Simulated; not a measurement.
The numbers below are computed, except where a source is named.
Species: Np III. Configuration: [Rn] 5f5.

Level of theory: scalar-relativistic Kohn-Sham, r2SCAN, spin-polarised, spherical densities, finite nucleus; open shells are filled with parallel spins first (spin-orbit coupling, left out, can overturn this in heavy ions); meta-GGA in the generalised Kohn-Sham scheme; Fermi nuclear charge, rms radius 5.7436 fm (a radial shooting solver on a logarithmic mesh with Libxc functionals).

Energy parts (hartree):
part                       energy
total                 -28751.2270
kinetic                33922.1239
electron-nucleus      -72845.2167
Hartree                10653.3252
exchange-correlation    -481.4595

Orbitals (lengths in bohr, moments of r in powers of bohr; <r^-3> diverges for s and p1/2):
| orbital | occ. | eigenvalue (hartree) | <r^-3> | <r^2> |
|---|---|---|---|---|
| 1s down | 1 | -4379.298 | - | 0.0002541 |
| 1s up | 1 | -4379.298 | - | 0.0002541 |
| 2s down | 1 | -823.8932 | - | 0.003788 |
| 2s up | 1 | -823.8927 | - | 0.003788 |
| 2p down | 3 | -682.2903 | 49760 | 0.003405 |
| 2p up | 3 | -682.2900 | 49760 | 0.003405 |
| 3s up | 1 | -209.5843 | - | 0.02423 |
| 3s down | 1 | -209.5612 | - | 0.02423 |
| 3p up | 3 | -170.2373 | 12150 | 0.02610 |
| 3p down | 3 | -170.2132 | 12150 | 0.02609 |
| 3d up | 5 | -136.4855 | 1333 | 0.02178 |
| 3d down | 5 | -136.4674 | 1333 | 0.02178 |
| 4s up | 1 | -54.32981 | - | 0.1116 |
| 4s down | 1 | -54.31860 | - | 0.1116 |
| 4p up | 3 | -41.43391 | 3212 | 0.1304 |
| 4p down | 3 | -41.42651 | 3209 | 0.1305 |
| 4d up | 5 | -28.55501 | 322.3 | 0.1424 |
| 4d down | 5 | -28.54605 | 322.1 | 0.1424 |
| 4f up | 7 | -15.00212 | 72.16 | 0.1413 |
| 4f down | 7 | -14.98289 | 72.14 | 0.1412 |
| 5s up | 1 | -12.45818 | - | 0.4810 |
| 5s down | 1 | -12.39036 | - | 0.4780 |
| 5p up | 3 | -8.48070 | 753.2 | 0.6117 |
| 5p down | 3 | -8.38295 | 763.1 | 0.6070 |
| 5d up | 5 | -4.28505 | 61.96 | 0.8529 |
| 5d down | 5 | -4.15799 | 62.99 | 0.8467 |
| 6s up | 1 | -2.29203 | - | 2.354 |
| 6s down | 1 | -2.17293 | - | 2.427 |
| 6p up | 3 | -1.33747 | 120.6 | 3.571 |
| 6p down | 3 | -1.25096 | 112.9 | 3.713 |
| 5f up | 5 | -0.55596 | 5.917 | 2.527 |
| 5f down | 0 | -0.42362 | 5.706 | 2.801 |

The highest occupied level is 5f up at -15.128 eV. The spin density at the nucleus is -6.53 e/bohr^3 (1s 0.10, 2s -0.65, 3s -16.53, 4s 21.10, 5s -75.17, 6s 64.62). The electron density at the nucleus is 7.463e+06 e/bohr^3 (large components only).

Time and hardware: the calculation behind this took 0.33 s of wall time on one thread (processor not recorded).
